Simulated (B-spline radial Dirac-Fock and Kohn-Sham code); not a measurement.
## Elastic scattering of 194 eV electrons by neutral fermium

Level of theory: relativistic (Dirac) partial waves in the static field of the Dirac-Fock atom with Furness-McCarthy exchange, without polarisation or absorption potentials; an atomic code on a B-spline grid. Below a few hundred eV the neglected polarisation potential matters, most of all at small angles.

Input file task.json (cfg lists n, l and occupation; rrms is the nuclear radius in fm):

```json
{"items": [{
  "Z": 100,
  "q": 0,
  "cfg": [[1, 0, 2], [2, 0, 2], [2, 1, 6], [3, 0, 2], [3, 1, 6], [3, 2, 10], [4, 0, 2], [4, 1, 6], [4, 2, 10], [4, 3, 14], [5, 0, 2], [5, 1, 6], [5, 2, 10], [5, 3, 12], [6, 0, 2], [6, 1, 6], [7, 0, 2]],
  "A": 257,
  "rrms": 5.8852,
  "do": "elastic",
  "energies": [[194.0, 0]],
  "theta": [0, 0.5, 1, 2, 4, 8, 12, 16, 24, 32, 45, 60, 75, 90, 105, 120, 135, 150, 165, 180]
}]}
```

Launch: `python xray2_run.py task.json out`

```csv
θ (°),dσ/dΩ (Å²/sr),Sherman function
0,32.1,0.000
0.5,32.0,0.000
1,31.6,0.000
2,30.0,0.000
4,24.6,-0.001
8,11.7,-0.005
12,3.94,-0.022
16,1.25,-0.072
24,0.669,-0.056
32,0.616,0.065
45,0.223,0.350
60,0.120,-0.089
75,0.186,-0.331
90,0.321,-0.063
105,0.114,0.147
120,0.0666,0.062
135,0.210,-0.064
150,0.0342,-0.302
165,0.474,-0.006
180,1.04,0.000
```

**Question.** What integrated cross sections go with this distribution?

**Answer.** The total elastic cross section is 4.74 Å², the first transport cross section 2.33 Å² and the second, weighted with (3/2) sin²θ, 2.45 Å². The mean deflection is ⟨1 − cos θ⟩ = 0.490, and 22 % of the collisions scatter beyond 90°.

On this grid of angles the cross section has minima near 60°, 120°, 150°, from interference among the few low partial waves with large phase shifts.

Values without a named source are computed, but for edge energies of neutral atoms, which are taken from tables.
